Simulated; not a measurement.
Sg IX, 98 electrons, occupied as [Rn] 5f11 7s1 (not the ground configuration).

Method: scalar-relativistic Kohn-Sham, r2SCAN, spin-polarised, spherical densities, finite nucleus; open shells are filled with parallel spins first (spin-orbit coupling, left out, can overturn this in heavy ions); meta-GGA in the generalised Kohn-Sham scheme; Fermi nuclear charge, rms radius 5.97 fm (estimated from 0.836 A^(1/3) + 0.57 fm); computed with a radial shooting solver on a logarithmic mesh with Libxc functionals.

Energy parts (eV):
| part | energy |
|---|---|
| total | -1100465.77 |
| kinetic | 1394474.02 |
| electron-nucleus | -2864637.86 |
| Hartree | 386262.61 |
| exchange-correlation | -16564.54 |

Orbitals (lengths in bohr, moments of r in powers of bohr; r(max) is where P^2 peaks):
orbital,occ.,eigenvalue (eV),r(max)
1s up,1,-166001.9,0.006074
1s down,1,-166001.9,0.006074
2s up,1,-33053.60,0.03812
2s down,1,-33053.57,0.03812
2p up,3,-25789.07,0.03432
2p down,3,-25789.04,0.03432
3s up,1,-8831.307,0.1093
3s down,1,-8830.313,0.1093
3p up,3,-6870.516,0.1160
3p down,3,-6869.418,0.1160
3d up,5,-5532.524,0.09582
3d down,5,-5531.663,0.09582
4s up,1,-2542.019,0.2423
4s down,1,-2541.534,0.2424
4p up,3,-1904.153,0.2664
4p down,3,-1903.871,0.2664
4d up,5,-1391.869,0.2689
4d down,5,-1391.484,0.2690
4f up,7,-895.6755,0.2284
4f down,7,-894.8333,0.2285
5s up,1,-717.2868,0.4885
5s down,1,-714.8187,0.4880
5p up,3,-509.6163,0.5513
5p down,3,-506.3608,0.5506
5d up,5,-326.8267,0.6080
5d down,5,-323.2223,0.6070
6s up,1,-211.0188,0.9777
6s down,1,-208.8714,0.9810
5f up,7,-155.8476,0.6881
6p up,3,-152.5130,1.156
5f down,4,-152.4032,0.6880
6p down,3,-151.0906,1.160
6d up,0,-100.9641,1.421
6d down,0,-98.9804,1.411
7s up,1,-89.8503,1.973
7s down,0,-85.6221,1.960
7p up,0,-70.8362,2.307
6f up,0,-58.7727,1.993

The highest occupied level is 7s up at -89.850 eV. The configuration is held as typed, so some empty levels lie below it. The density falls to 0.001 e/bohr^3 at r = 3.13 bohr. The electron density at the nucleus is 2.341e+07 e/bohr^3 (large components only). Summed over all electrons, <r^2> = 36.18 bohr^2, which gives a Langevin (diamagnetic) susceptibility term of -28.7 x 10^-6 cm^3/mol. Spin moment in Bohr magnetons: 4. The spin density at the nucleus is 2132 e/bohr^3 (1s 9, 2s -1, 3s -60, 4s 78, 5s -166, 6s 164, 7s 2107).

Run time: the calculation behind this took 0.32 s (wall time) on one thread (processor not recorded).
